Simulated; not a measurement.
Kr+, 35 electrons, occupied as [Ar] 3d9.5 4s2 4p5 4f0.5 (fractional occupations, a model configuration).

Method: Dirac Kohn-Sham, PBEsol, spin-unpolarised, spherical densities, finite nucleus; open shells fill j = l - 1/2 first; Fermi nuclear charge, rms radius 4.1884 fm; computed with a radial shooting solver on a logarithmic mesh with Libxc functionals.

Energy parts (hartree):
total: -2786.37031
kinetic: 2861.30711
electron-nucleus: -6706.64496
Hartree: 1152.83754
exchange-correlation: -93.87000

Orbitals (lengths in bohr, moments of r in powers of bohr):
orbital  occ.  eigenvalue (hartree)      <r>       <r^4>   <1/r>
1s1/2       2             -520.6793  0.04151  0.00001388   36.75
2s1/2       2             -69.40459   0.1833    0.002726   8.223
2p1/2       2             -62.82714   0.1574    0.001865   8.194
2p3/2       4             -60.85148   0.1614    0.002026   7.909
3s1/2       2             -10.56131   0.5284      0.1625   2.725
3p1/2       2              -8.23853   0.5306      0.1821   2.613
3p3/2       4              -7.94398   0.5409      0.1963   2.545
3d3/2       4              -3.89543   0.5452      0.2786   2.308
3d5/2     5.5              -3.84630   0.5489      0.2860   2.290
4s1/2       2              -1.46633    1.493       9.987  0.8973
4p1/2       2              -0.92875    1.717       18.87  0.7713
4p3/2       3              -0.89885    1.750       20.34  0.7546
4f5/2     0.5              -0.07384    10.61       21560  0.1054
4f7/2       0              -0.07384    10.61       21560  0.1054

The highest occupied level is 4f5/2 at -2.009 eV. The electron density at the nucleus is 4.934e+04 e/bohr^3.

Cost: the run behind this took 0.16 s (wall time) on one thread (processor not recorded).
